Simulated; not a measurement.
Reactions of ClH₄SbSi, SMILES `[SiH3][SbH][Cl]`.

Program: an electronic-structure code. Geometries: PBE0-D4/def2-TZVP. ΔE: electronic, gas phase. CCSD(T)/CBS adds triple-zeta CCSD(T) − MP2 to the extrapolated MP2 energy (def2 sets, frozen cores). This one scheme is used for every species, atoms too. DFT in def2-TZVPP. Open shells (•) are unrestricted, without spin–orbit coupling. Spin–orbit coupling would lower the free atoms: a little for Cl, Si. def2 core potentials past Kr. Bonds to Sb are less sure, by a few kJ/mol each and by 10 to 20 or more in all where they break to atoms, as the def2 sets lack core-valence functions. One conformer a species, not always the lowest.

| reaction | ωB97M-V (kJ/mol) | r2SCAN-D4 (kJ/mol) | HF/CBS(def2) (kJ/mol) | CCSD(T)/CBS(def2) (kJ/mol) |
| --- | --- | --- | --- | --- |
| `[SiH3][SbH][Cl]` + H–F → `[F][SbH][SiH3]` + HCl | 37 | 35 | 33 | 44 |
| `[SiH3][SbH][Cl]` + `[OH][AlH2]` → `[OH][AlH][SbH][Cl]` + SiH₄ | -31 | -32 | -29 | -31 |
| `[SiH3][SbH][Cl]` → `[Cl][SbH]`• + `[SiH3]`• | 242 | 227 | 147 | 253 |
| `[SiH3][SbH][Cl]` → `[Cl][SbH2]` + `[SiH2]` | 262 | 291 | 244 | 272 |
| `[SiH3][SbH][Cl]` + `CCO` → `CC[O][SbH][SiH3]` + HCl | 71 | 69 | 82 | 65 |
| `[SiH3][SbH][Cl]` → Cl• + 4 H• + Sb• + Si• | 1768 | 1765 | 1250 | 1780 |
| `[SiH3][SbH][Cl]` + `C=C[Si](N)(O)F` → `C=C[Si](N)(F)O[SiH3]` + `[Cl][SbH2]` | -71 | -65 | -100 | -67 |
| `[SiH3][SbH][Cl]` + `[SiH3]S` → `[SiH3][S][SbH][SiH3]` + HCl | 10 | 9 | 27 | 3 |
| `[SiH3][SbH][Cl]` + H₂O → `[OH][SbH][SiH3]` + HCl | 73 | 71 | 78 | 74 |
| `[SiH3][SbH][Cl]` + `N=CCl` → `[SiH3]/N=C/Cl` + `[Cl][SbH2]` | -14 | -13 | -28 | -9 |

Largest T1 diagnostic: 0.015, for `[SiH3]`•.

Wall times of runs on species here (2 to 15 atoms): PBE0-D4/def2-TZVPP single point (21 runs), 0.15 to 5.5 s each on 2 to 4 threads, plus one NVIDIA H100 GPU for 2 of the runs; PBE0-D4/def2-TZVP vibrational analysis (19 runs), 0.8 s to 5.6 min each on 2 to 4 threads. They ran on various AMD EPYC and Arm Neoverse processors (where recorded). Some hosts and some GPUs were shared, so the times are rough. The program was a development build.
